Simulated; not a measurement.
Ca+, 19 electrons, occupied as [Ar] 4s1 (the NIST ground configuration). Method: Dirac Kohn-Sham, PBE, spin-unpolarised, spherical densities, point nucleus; speed of light set to 274.072 atomic units (2 times the physical value, a model run); computed with a radial shooting solver on a logarithmic mesh with Libxc functionals.

Spin-orbit splittings of the eigenvalues, e(l+1/2) - e(l-1/2), with zeta = 2 splitting/(2l+1) and mean radii in bohr:

shell,occ.,splitting (eV),zeta (eV),<r> j=l-1/2,<r> j=l+1/2
2p,6,0.9140,0.6093,0.3280,0.3286
3p,6,0.09557,0.06371,1.266,1.268

Timing: the run behind this took 0.1 s on one thread of Arm Neoverse N1. The host was shared with other jobs.
